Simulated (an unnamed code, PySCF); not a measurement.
Reaction R1 + R2 → P1, each structure at its B3LYP-D3(BJ)/def2-TZVP stationary point, reached from a drawn start (curvature not checked).
R1: SiF4 (SMILES F[Si](F)(F)F), charge 0, multiplicity 1.
R2: H2O (SMILES O), charge 0, multiplicity 1.
P1, F4H2OSi (SMILES F[Si](F)(F)F.O) (charge 0, multiplicity 1):
```csv
atom,x (Å),y (Å),z (Å)
F,2.6180,-0.2167,0.5641
Si,1.0969,-0.1438,0.1574
F,0.7728,1.3775,-0.0684
F,0.2882,-0.7444,1.3640
F,0.9333,-0.9890,-1.1497
O,-1.6466,0.0405,-0.5008
H,-1.8881,0.9678,-0.5998
H,-2.1744,-0.2920,0.2333
```

P less R. No zero-point or thermal terms. One arrangement of each flexible species, with no search for the lowest. No counterpoise correction.

Correlated levels freeze the cores.

Run with the unnamed code (Gaussian orbitals); PySCF for M06-2X. No computed number here is a measurement.

**Question.** One of these levels gives -5.22 kcal/mol for the reaction energy. Which one is it?
A) M06-2X/def2-TZVPPD
B) HF/aug-cc-pV(T+d)Z
C) MP2/aug-cc-pV(D+d)Z
D) HF/aug-cc-pV(Q+d)Z

**Answer.** A, M06-2X/def2-TZVPPD. The others give -1.94 (HF/aug-cc-pV(T+d)Z), -1.55 (HF/aug-cc-pV(Q+d)Z), -4.43 (MP2/aug-cc-pV(D+d)Z)

The unnamed code is a program for electronic structure.
